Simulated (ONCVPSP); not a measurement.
## Pseudopotential generation for Np: ONCV, PBE, scalar-relativistic.

| Quantity | Value |
| --- | --- |
| Element | neptunium |
| Generator | ONCVPSP 4.0.1 |
| Type | optimised norm-conserving Vanderbilt (ONCV) |
| Functional | PBE |
| Relativity | scalar-relativistic |
| Frozen core | [Xe] 4f14 5d10 |
| Valence charge | 15 |
| Reference configuration | 5f4 6s2 6p6 6d1 7s2 |
| Partial waves | 6s+7s: rc 2.00 bohr, ncon 4, nbas 8, qcut 4.9 1/bohr, 2 projectors; 6p: rc 3.00 bohr, ncon 4, nbas 7, qcut 5.2 1/bohr, 2 projectors, debl 1.6 Ha; 6d: rc 3.15 bohr, ncon 5, nbas 10, qcut 4 1/bohr, 3 projectors, debl 1.4 Ha; 5f: rc 1.95 bohr, ncon 4, nbas 8, qcut 7.2 1/bohr, 3 projectors, debl 3.8 Ha |
| Local potential | polynomial inside 1.30 bohr (lpopt 5, dvloc0 0 Ha) |
| Core correction | none |

Calculated quality:

```json
{
  "Cutoffs needed": "27 Ha and 67 Ha (the cutoffs (Ha) at which the residual kinetic energy of the hardest occupied pseudo-wave falls to 1 and 0.1 mHa per electron) The cutoffs count occupied waves only; projector 3 of the f channel, the hardest unoccupied one, needs 68 Ha at the loose tolerance.",
  "Ghost test": "ghosts flagged at negative energy: s at -109.0 eV; GHOST(+) flagged for p at 14.9 eV, d at 151.5 eV; a true bound ghost makes a file unfit for plane-wave use",
  "Configuration tests": "1 of 4 tests not solved or not reliable"
}
```

Generation and tests took about 8.3 s on one core of a shared server CPU.
